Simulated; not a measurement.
All-electron atom: Lv in [Rn] 5f14 6d10 7s2 7p3.5 7d0.5 (fractional occupations, a model configuration). Calculated with a radial shooting solver on a logarithmic mesh with Libxc functionals: scalar-relativistic Kohn-Sham, exchange-only B88, spin-polarised, spherical densities, point nucleus; open shells are filled with parallel spins first (spin-orbit coupling, left out, can overturn this in heavy ions).

Normalised radial functions P(r) = r R(r), r in bohr:

r	7p up	7d up
0.0005208	0.0009	0.0000
0.0007524	0.0016	0.0000
0.001078	0.0027	0.0000
0.001558	0.0046	0.0000
0.002251	0.0079	0.0000
0.003227	0.0131	0.0001
0.004662	0.0217	0.0001
0.006736	0.0345	0.0004
0.009656	0.0514	0.0009
0.01395	0.0702	0.0021
0.02016	0.0809	0.0046
0.02889	0.0657	0.0089
0.04174	0.0068	0.0151
0.06031	-0.0780	0.0193
0.08645	-0.1031	0.0137
0.1249	0.0120	-0.0068
0.1805	0.1447	-0.0254
0.2587	0.0289	-0.0101
0.3737	-0.1965	0.0299
0.54	-0.0355	0.0262
0.774	0.2913	-0.0312
1.118	0.1473	-0.0641
1.616	-0.3639	-0.0218
2.334	-0.6589	0.0658
3.346	-0.5535	0.1523
4.835	-0.2671	0.2147
6.985	-0.0712	0.2502
10.01	-0.0097	0.2704
14.47	-0.0005	0.2379
20.9	0.0000	0.1336
29.96	0.0000	0.0424
43.28	0.0000	0.0060

7p up: eigenvalue -7.070 eV, 5 radial nodes at r = 0.0430, 0.122, 0.269, 0.559, 1.25 bohr, <r> = 2.97 bohr, 90 % of the charge inside 4.39 bohr. 7d up: eigenvalue -0.357 eV, 4 radial nodes at r = 0.113, 0.284, 0.647, 1.79 bohr, <r> = 12.1 bohr, 90 % of the charge inside 19.6 bohr.

Time and hardware: the calculation behind this took 0.4 s of wall time on one thread (processor not recorded).
